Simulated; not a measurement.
Results of a calculation; reference values are marked as such.
Problem. Coulomb parameter of the 3d shell of the chromium ion Cr2+ in the model configuration [Ar] 3d3 4s1, as a second difference U = [E(n + 0.25) + E(n - 0.25) - 2 E(n)] / (0.25)^2 with all orbitals relaxed. "Bare": the charge of the atom changes with n. "Screened": the 4s shell takes up the change at fixed total charge, which measures U(3d,3d) + U(4s,4s) - 2 U(3d,4s). Level of theory: scalar-relativistic Kohn-Sham, r2SCAN, spin-unpolarised, spherical densities, finite nucleus; meta-GGA in the generalised Kohn-Sham scheme; Fermi nuclear charge, rms radius 3.6452 fm (a radial shooting solver on a logarithmic mesh with Libxc functionals). Estimate both.

Solution. U(bare) = 16.153 eV, U(screened by 4s) = 3.384 eV, against the Slater integral F0(3d,3d) = 22.079 eV with frozen orbitals.

Timing: 5 timed runs behind this took 0.05 to 0.06 s of wall time each (median 0.06 s), on one thread (processor not recorded).
